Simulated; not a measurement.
Reactions of `[OH][Sc]([OH])[Cl]`.

Program: an electronic-structure code. Geometries: PBE0-D4/def2-TZVP. ΔE: electronic, gas phase. CCSD(T)/CBS is the MP2 limit (def2-TZVPP, def2-QZVPP) plus CCSD(T) − MP2 in def2-TZVPP, frozen cores. This one scheme is used for every species. DFT in def2-TZVPP. For Sc outer-core shells are correlated without core-valence functions, which leaves a few kJ/mol of doubt a bond. Scalar relativity is left out up to krypton. Each species was taken in one conformer, which may not be the lowest.

```
                                                          reaction  r2SCAN-D4 (kcal/mol)  CCSD(T)/CBS(def2) (kcal/mol)
          `[OH][Sc]([OH])[Cl]` + CH₄ → `[CH3][Sc]([OH])[OH]` + HCl                  61.7                          58.8
           `[OH][Sc]([OH])[Cl]` + H₂O → `[OH][Sc]([OH])[OH]` + HCl                  13.8                          13.4
            `[OH][Sc]([OH])[Cl]` + H–F → `[OH][Sc]([F])[Cl]` + H₂O                 -13.5                         -10.7
          `[OH][Sc]([OH])[Cl]` + NH₃ → `[NH2][Sc]([OH])[Cl]` + H₂O                  16.4                          16.2
         `[OH][Sc]([OH])[Cl]` + CH₃OH → `C[O][Sc]([OH])[OH]` + HCl                  12.1                          10.9
           `[OH][Sc]([OH])[Cl]` + HCl → `[OH][Sc]([Cl])[Cl]` + H₂O                 -10.7                         -10.2
`[OH][Sc]([OH])[Cl]` + `O[SiH3]` → `[OH][Sc]([OH])[O][SiH3]` + HCl                   7.2                           5.1
          `[OH][Sc]([OH])[Cl]` + NH₃ → `[NH2][Sc]([OH])[OH]` + HCl                  30.2                          29.1
            `[OH][Sc]([OH])[Cl]` + H–F → `[OH][Sc]([OH])[F]` + HCl                  -1.3                           0.7
```

Largest T1 diagnostic: 0.016, for `[OH][Sc]([OH])[F]`.

Wall-clock times of runs on species here (2 to 10 atoms): PBE0-D4/def2-TZVPP single point (17 runs), 0.15 to 3.2 s each; r2SCAN-D4/def2-TZVPP single point (17 runs), 0.45 to 5.5 s each; PBE0-D4/def2-TZVP relaxation (17 runs), 0.65 to 43 s each; PBE0-D4/def2-TZVP vibrational analysis (17 runs), 0.8 s to 2.5 min each. They ran on 2 to 4 threads of various AMD EPYC and Arm Neoverse processors (where recorded). Some hosts were shared with other jobs. The program was a development build.
